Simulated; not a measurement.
Reactions of `[NH]=[Ta]([NH2])([OH])[F]`.

Calculated with an electronic-structure code (gas phase, PBE0-D4/def2-TZVP geometries, no zero-point term in ΔE). CCSD(T)/CBS adds triple-zeta CCSD(T) − MP2 to the extrapolated MP2 energy (def2 sets, frozen cores). This one scheme is used for every species. DFT in def2-TZVPP. def2 core potentials past Kr. For Ta, W outer-core shells are correlated without core-valence functions, which leaves a few kJ/mol of doubt a bond. Each species was taken in one conformer, which may not be the lowest.

```
                                                                                                         reaction  CCSD(T)/CBS(def2) (kcal/mol)
`[NH]=[Ta]([NH2])([OH])[F]` + `[CH3][W](=[O])([F])=[S]` → `[NH]=[Ta]([NH2])([F])[F]` + `[CH3][W](=[O])([OH])=[S]`                          -3.5
                                    `[NH]=[Ta]([NH2])([OH])[F]` + `FC1BN1` → `[NH]=[Ta]([OH])([F])[F]` + `NC1BN1`                         -18.1
            `[NH]=[Ta]([NH2])([OH])[F]` + `C[SiH](F)[SiH2]Cl` → `[NH]=[Ta]([NH2])([OH])[Cl]` + `C[SiH](F)[SiH2]F`                          -6.2
                    `[NH]=[Ta]([NH2])([OH])[F]` + `NC1=C[SiH2]1` → `[NH]=[Ta]([NH2])([NH2])[OH]` + `FC1=C[SiH2]1`                             ?
```

(1) Fill in the missing values. (Estimate.)

Largest T1 diagnostic: 0.023, for `[CH3][W](=[O])([F])=[S]`.

Results:

(1) The program gave: `[NH]=[Ta]([NH2])([OH])[F]` + `NC1=C[SiH2]1` → `[NH]=[Ta]([NH2])([NH2])[OH]` + `FC1=C[SiH2]1`: +34.5 kcal/mol.

Wall times of runs on species here (7 to 11 atoms): PBE0-D4/def2-TZVPP single point (13 runs), 1.4 to 7.6 s each; PBE0-D4/def2-TZVP vibrational analysis (11 runs), 51 s to 4.7 min each. They ran on 2 to 4 threads of various AMD EPYC, Arm Neoverse and Intel Xeon processors (where recorded). Some hosts were shared with other jobs. The program was a development build.
